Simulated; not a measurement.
`BC1(C)C=N1` + `O[SiH2][GeH3]` → `BO[SiH2][GeH3]` + `CC1C=N1`  (ligand exchange at a B–C bond)

Program: an electronic-structure code. Geometries: PBE0-D4/def2-TZVP. ΔE: electronic, gas phase. CCSD(T)/CBS adds triple-zeta CCSD(T) − MP2 to the extrapolated MP2 energy (def2 sets, frozen cores). Functionals use def2-TZVPP. For Ge outer-core shells are correlated without core-valence functions, which leaves a few kJ/mol of doubt a bond. Scalar relativity is left out up to krypton. One conformer a species, not always the lowest.

```
             level  ΔE (eV)
           ωB97X-V    -1.31
           ωB97M-V    -1.29
               PBE    -1.20
SCS-MP2/def2-QZVPP    -1.28
```

What does CCSD(T)/CBS give? (Estimate.)

The program gave: -1.27 eV. The listed levels differ from it by -0.04, -0.02, 0.07, -0.01 eV.

Largest T1 diagnostic among the species: 0.013.

From PBE to PBE0 (25 % exact exchange), in def2-TZVPP and without D4, ΔE moves by −0.05 eV. In def2-TZVPP, CCSD(T) changes the Hartree–Fock value by +0.15 eV (the triples alone add +0.03 eV) and MP2 changes it by +0.18 eV.

CCSD(T)/CBS has its own doubt, a few kJ/mol and more with outer-core shells, so smaller differences from it don't rank the levels.

Wall-clock times of runs on species here (9 to 11 atoms): PBE0-D4/def2-TZVPP single point (4 runs), 2.6 to 7 s each on 2 to 4 threads; PBE0-D4/def2-TZVP vibrational analysis (3 runs), 97 s to 3.3 min each on 2 threads. They ran on Arm Neoverse V1 or Arm Neoverse V2 (where recorded). Some hosts were shared, so the times are rough. The program was a development build.
